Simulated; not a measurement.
Initial-state core-level shifts of the californium ion Cf3+ when its valence configuration changes from [Rn] 5f9. All-electron calculation, scalar-relativistic Kohn-Sham, r2SCAN, spin-polarised, spherical densities, finite nucleus; open shells are filled with parallel spins first (spin-orbit coupling, left out, can overturn this in heavy ions); meta-GGA in the generalised Kohn-Sham scheme; Fermi nuclear charge, rms radius 5.84 fm (estimated from 0.836 A^(1/3) + 0.57 fm). Program: a radial shooting solver on a logarithmic mesh with Libxc functionals. Shifts are changes of the shell-averaged eigenvalues in eV (positive: less bound); the change of the density at the nucleus, which sets a Mossbauer isomer shift, is in e/bohr^3, on a base of 1.149e+07.

5f8.5 7s0.5: 2p -3.975; 3s -4.146; 3d -4.145; 5d -3.805; density at nucleus +324
5f7.5 7s1.5: 2p -12.386; 3s -12.929; 3d -12.927; 5d -11.742; density at nucleus +1050
5f7 6d2: 2p -11.931; 3s -12.780; 3d -12.763; 5d -11.115; density at nucleus +317
5f8 7s1: 2p -8.047; 3s -8.399; 3d -8.398; 5d -7.664; density at nucleus +674
5f7 7s2: 2p -16.805; 3s -17.551; 3d -17.548; 5d -15.853; density at nucleus +1455
5f8 6d1: 2p -5.852; 3s -6.249; 3d -6.241; 5d -5.513; density at nucleus +152
5f6 6d2 7s1: 2p -21.129; 3s -22.442; 3d -22.423; 5d -19.604; density at nucleus +1132
5f8.5 7p0.5: 2p -4.738; 3s -4.905; 3d -4.904; 5d -4.567; density at nucleus +87
5f8 7p1: 2p -9.565; 3s -9.913; 3d -9.912; 5d -9.176; density at nucleus +182

Run times: 10 timed runs behind this took 0.29 to 0.33 s of wall time each (median 0.31 s), on one thread (processor not recorded).
